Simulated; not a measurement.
Program: an electronic-structure code. Geometries: PBE0-D4/def2-TZVP. ΔE: electronic, gas phase. CCSD(T)/CBS is the MP2 limit (def2-TZVPP, def2-QZVPP) plus CCSD(T) − MP2 in def2-TZVPP, frozen cores. DFT in def2-TZVPP. B3LYP here is the variant with VWN-RPA as its local correlation; programs differ in this. For As outer-core shells are correlated without core-valence functions, which leaves a few kJ/mol of doubt a bond. Scalar relativity is left out up to krypton. One conformer a species, not always the lowest.

Consider the formal exchange of groups at the As–O bond: `CC(=O)O[AsH2]` + `COCC[SiH3]` → `[SiH3][AsH2]` + `COCCOC(C)=O`.

```
             level  ΔE (kJ/mol)  difference from CCSD(T)/CBS
          B3LYP-D4         22.4                          5.0
      CAM-B3LYP-D4         21.4                          4.0
           ωB97X-V         18.5                          1.1
            B2PLYP         23.8                          6.4
          PBE-QIDH         15.9                         -1.5
               PBE         18.7                          1.3
            revPBE         20.7                          3.3
            r2SCAN         18.6                          1.2
             B3LYP         22.2                          4.8
             BHLYP         18.1                          0.7
           LC-ωPBE         17.8                          0.4
RPA@PBE/def2-TZVPP         19.9                          2.5
     CCSD/def2-SVP          3.0                        -14.4
     HF/def2-TZVPP         14.5                         -2.9
      HF/CBS(def2)         16.7                         -0.7
     MP2/CBS(def2)         23.4                          6.0
       CCSD(T)/CBS         17.4                            0
```

Largest T1 diagnostic among the species: 0.015.

From BLYP to BHLYP (50 % exact exchange), in def2-TZVPP and without D4, ΔE moves by −9.4 kJ/mol. In def2-TZVPP, CCSD(T) changes the Hartree–Fock value by +3.8 kJ/mol (the triples alone add +1.1 kJ/mol) and MP2 changes it by +9.8 kJ/mol. Leaving LDA and LC-ωPBE aside and taking each functional with its dispersion term where it has one, the values, not all of them listed here, spread over 15.3 kJ/mol, from HSE06-D4 to B97M-V. LDA lies −7.3 kJ/mol from PBE without D4.

CCSD(T)/CBS has its own doubt, a few kJ/mol and more with outer-core shells, so smaller differences from it don't rank the levels.

Wall times of runs on species here (7 to 18 atoms): LC-wPBE/def2-TZVPP single point (4 runs), 1.1 to 4.3 s each on 2 to 4 threads, plus one NVIDIA H100 GPU for one of the runs; B3LYP-D4/def2-TZVPP single point (4 runs), 1.6 to 5.5 s each on 2 to 4 threads, plus one NVIDIA H100 GPU for one of the runs; MP2/def2-QZVPP single point (4 runs), 6.5 to 42 s each on 2 to 4 threads, plus one NVIDIA H100 GPU for one of the runs; PBE0-D4/def2-TZVP vibrational analysis (3 runs), 34 s to 3.7 min each on 4 threads. They ran on various AMD EPYC and Arm Neoverse processors. The hosts and some GPUs were shared with other jobs. The program was a development build.
